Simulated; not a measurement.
Reaction: H2Se (selane, SMILES [SeH2]) → HSe (SMILES [SeH], doublet) + H (doublet) (the H-Se bond breaks)
Each species at its own B3LYP-D3(BJ)/def2-TZVP minimum.

Property: bond dissociation energy (electronic), in kcal/mol. UHF or UKS for unpaired electrons; spin-orbit terms are left out. Correlated methods leave the cores frozen (noble-gas shells, and filled d and f shells in the p block). No relativity. CBS(X,Y): correlation extrapolated as X^-3, Hartree-Fock from the larger set (Q,5: extrapolated as (X+1)exp(-9√X)). A bracket is a step between two methods taken in the basis named. Double hybrids freeze cores in their MP2 part. Where a partner has so few electrons that a lower coupled-cluster level is exact, that level stands in.

CCSD(T)/CBS(cc-pVQZ,cc-pV5Z) + [CCSDT(Q) - CCSD(T)]/cc-pV5Z + [CCSDTQ - CCSDT(Q)]/cc-pVTZ gives 85.3 kcal/mol.

**Question.** How far off this value is PBE/def2-TZVPD, in which direction, and which of these levels come clearly nearer (by more than 0.1 kcal/mol): r2SCAN/def2-TZVPD, B3LYP/def2-TZVPD, PBE0/def2-TZVPD, wB97M-V/def2-TZVPD, B2PLYP/def2-TZVPD, CCSD(T)/CBS(cc-pVQZ,cc-pV5Z)?

**Answer.** PBE gives 84.0 kcal/mol, 1.3 kcal/mol below it. Differences of the others: r2SCAN/def2-TZVPD -1.2; B3LYP/def2-TZVPD -1.4; PBE0/def2-TZVPD -2.3; wB97M-V/def2-TZVPD -1.3; B2PLYP/def2-TZVPD -2.5; CCSD(T)/CBS(cc-pVQZ,cc-pV5Z) -0.1 kcal/mol. Clearly nearer than PBE: only CCSD(T)/CBS(cc-pVQZ,cc-pV5Z). r2SCAN, B3LYP and wB97M-V are level with PBE to about 0.1 kcal/mol, too little to rank them.
